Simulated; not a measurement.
Species: C2F6, charge 0, singlet. C2F6 (SMILES C(F)(F)(C(F)(F)F)F).
B3LYP-D3(BJ)/def2-TZVP minimum from the program:
```
C
F 1 1.3334
F 1 1.3334 2 109.09
F 1 1.3334 2 109.09 3 -119.07
C 1 1.5541 2 109.85 3 120.47
F 5 1.3334 1 109.85 2 180.00
F 5 1.3334 6 109.09 1 120.47
F 5 1.3334 6 109.09 7 119.07
```
Charge 0, spin multiplicity 1.

Property: enthalpy of formation at 298 K (by atomisation, with harmonic B3LYP-D3(BJ) thermal terms and the atoms' measured values of the G2/97 table; no spin-orbit terms), in kcal/mol. Radicals and triplets start from unrestricted determinants; spin-orbit coupling is neglected. CBS(X,Y): correlation extrapolated as X^-3, Hartree-Fock from the larger set (Q,5: extrapolated as (X+1)exp(-9√X)). Functionals run without relativity, which enters their misses. Double hybrids freeze cores in their MP2 part. 'core' is core correlation in cc-pwCVTZ, 'X2C' scalar relativity in cc-pVTZ-DK, both at CCSD(T).

Measured: -322.8 kcal/mol, -1350.5 kJ/mol (Active Thermochemical Tables 1.112 (ions: stationary electron), as tabulated in the package chemicals); atomic spin-orbit terms, which the calculations lack, would raise the computed values.

**Question.** How far off this value is PBE/def2-TZVPD, in which direction, and which of these levels come nearer: r2SCAN/def2-TZVPD, B3LYP/def2-TZVPD, PBE0/def2-TZVPD, wB97M-V/def2-TZVPD, B2PLYP/def2-TZVPD, CCSD(T)/CBS(cc-pVQZ,cc-pV5Z) + core + X2C?

**Answer.** PBE gives -365.7 kcal/mol, 42.9 kcal/mol below it. Errors of the others: r2SCAN/def2-TZVPD -8.7; B3LYP/def2-TZVPD 16.3; PBE0/def2-TZVPD -2.7; wB97M-V/def2-TZVPD -3.4; B2PLYP/def2-TZVPD 11.4; CCSD(T)/CBS(cc-pVQZ,cc-pV5Z) + core + X2C -1.3 kcal/mol. Nearer than PBE: r2SCAN/def2-TZVPD, B3LYP/def2-TZVPD, PBE0/def2-TZVPD, wB97M-V/def2-TZVPD, B2PLYP/def2-TZVPD, CCSD(T)/CBS(cc-pVQZ,cc-pV5Z) + core + X2C.
